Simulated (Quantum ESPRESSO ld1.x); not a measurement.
All-electron atom: the actinium ion Ac2+ in [Hg] 6p5.5 7s1 7p0.5 (fractional occupations, a model configuration). Calculated with ld1.x of Quantum ESPRESSO 7.5: scalar-relativistic Kohn-Sham, LDA (Slater exchange, VWN5 correlation), spin-polarised, spherical densities, point nucleus; open shells are filled with parallel spins first.

X-ray form factor f0, the Fourier transform of the density (f0(0) = 87):

sin(theta)/lambda (1/angstrom)  f0 (electrons)
0.05                                    85.694
0.1                                     82.472
0.15                                    78.488
0.2                                     74.356
0.25                                    70.291
0.3                                     66.419
0.4                                     59.509
0.5                                     53.630
0.6                                     48.523
0.8                                     40.177
1                                       33.848
1.25                                    27.729
1.5                                     22.937
2                                       16.789

The run behind this took 1.4 s (wall time) on one thread (processor not recorded).
